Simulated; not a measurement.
The gradient vanishes at this geometry of Sb2Br2.

```xyz
4

Sb     0.0000     0.0000    -1.2897
Sb     0.0000     0.0000     1.2897
Br     0.0000     0.0000    -3.8174
Br     0.0000     0.0000     3.8174
```
Charge 0, spin multiplicity 1.

### Question
Minimum or saddle, according to PBE0-D3(BJ)/def2-TZVP with def2 ECPs, restricted?

### Answer
Saddle of order 2, 42i, 42i cm⁻¹. Vibrational wavenumbers (cm⁻¹): 42i, 42i, 108, 108, 154, 228, 279. The lowest imaginary mode moves mainly Br4, Br3, Sb2, Sb1. Stepping along it and relaxing lowers the energy by 136.6 kJ/mol: the network is kept, and the end is a cis-bent chain Br–Sb–Sb–Br, SMILES [Br]/[Sb]=[Sb]\[Br] (that point against this one: Sb–Sb 2.65 against 2.58 Å; sorted bond angles differing by up to 77°), and the point group is then C2v (minimum). The finite-difference Hessian keeps the D3 coordination weights fixed. Another start of this set ends 12.08 kJ/mol lower than the final point (a trans-bent chain Br–Sb–Sb–Br; that end against this one: sorted bond angles differing by up to 9°; Br–Sb–Sb–Br torsions 180° against 0°; C2h). Spin–orbit coupling is left out, which matters for heavy atoms.
